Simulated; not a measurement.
Consider the ligand exchange at a B–N bond: `BN(B)[SiH2]F` + `CCN[SiH3]` → `BN([SiH3])CC` + `BN[SiH2]F`.

Isolated molecules relaxed with PBE0-D4/def2-TZVP; ΔE leaves out vibrations. CBS: MP2 limit from def2 TZ/QZ plus the TZ coupled-cluster correction, frozen cores. Functionals use def2-TZVPP. Each species was taken in one conformer, which may not be the lowest.

`BN(B)[SiH2]F`:

```xyz
11

B    -0.059   -0.374    1.543
N     0.087    0.158    0.223
B     0.398    1.539    0.019
Si   -0.196   -0.876   -1.158
F    -1.744   -0.824   -1.540
H     0.121    0.338    2.484
H    -0.360   -1.525    1.681
H     0.472    1.964   -1.098
H     0.577    2.244    0.966
H     0.571   -0.372   -2.315
H     0.134   -2.271   -0.804
```

`CCN[SiH3]`:

```xyz
13

C     1.505   -0.861    0.924
C     0.740    0.260    0.250
N    -0.673   -0.041    0.134
Si   -1.673    0.562   -1.122
H     1.391   -1.793    0.367
H     2.569   -0.622    0.996
H     1.133   -1.028    1.940
H     1.134    0.412   -0.761
H     0.918    1.202    0.790
H    -1.106   -0.268    1.016
H    -3.007   -0.077   -0.976
H    -1.057    0.210   -2.430
H    -1.872    2.045   -1.128
```

`BN([SiH3])CC`:

Cartesian coordinates in Å:
```
B -0.310 0.729 -1.715
N -0.432 0.154 -0.449
Si -1.356 -1.304 -0.166
C 0.207 0.765 0.721
C 1.591 0.203 0.987
H 0.305 1.753 -1.834
H -0.821 0.198 -2.658
H -2.473 -1.001 0.771
H -1.878 -1.805 -1.456
H -0.506 -2.340 0.481
H 0.267 1.843 0.554
H -0.431 0.617 1.601
H 2.030 0.668 1.873
H 1.557 -0.876 1.153
H 2.248 0.395 0.136
```

`BN[SiH2]F`:

```xyz
9

B    -0.778   -1.314   -0.289
N    -0.470   -0.153    0.438
Si    0.716    1.022   -0.002
F     2.059    0.808    0.835
H    -0.193   -1.521   -1.312
H    -1.614   -2.066    0.119
H    -0.976   -0.003    1.301
H     0.224    2.375    0.343
H     1.032    0.852   -1.433
```

(1) Is it downhill or uphill in electronic energy at CCSD(T)/CBS, and by how much? (Best estimate.)

(2) What do these levels give: BLYP-D4, ωB97M-V, BLYP, RPA@PBE/def2-TZVPP, HF/CBS(def2), CCSD/CBS(def2)? (An estimate is asked.)

Largest T1 diagnostic among the species: 0.012.

Answers

(1) Computed: Downhill: ΔE = -58.1 kJ/mol.

(2) The calculation gave: BLYP-D4 -63.4, ωB97M-V -58.5, BLYP -59.6, RPA@PBE/def2-TZVPP -59.0, HF/CBS(def2) -40.8, CCSD/CBS(def2) -55.0 kJ/mol.

From PBE to PBE0 (25 % exact exchange), in def2-TZVPP and without D4, ΔE moves by +4.9 kJ/mol. In def2-TZVPP, CCSD(T) changes the Hartree–Fock value by −18.3 kJ/mol (the triples alone add −3.1 kJ/mol) and MP2 changes it by −18.0 kJ/mol. At CCSD(T), def2-SVP lies −7.3 kJ/mol from the extrapolated value and def2-TZVPP −1.6 kJ/mol.

Wall-clock times of runs on species here (9 to 15 atoms): BLYP-D4/def2-TZVPP single point (4 runs), 1.9 to 8.6 s each; PBE0-D4/def2-TZVPP single point (4 runs), 2.3 to 10 s each; B97M-V/def2-TZVPP single point (4 runs), 7.5 to 22 s each; wB97M-V/def2-TZVPP single point (4 runs), 11 to 26 s each; CCSD(T)/def2-TZVPP single point (4 runs), 65 s to 24 min each; PBE0-D4/def2-TZVP vibrational analysis (4 runs), 92 s to 7.2 min each. They ran on 2 to 4 threads of various AMD EPYC and Arm Neoverse processors. The hosts were shared, and the program was a development build.
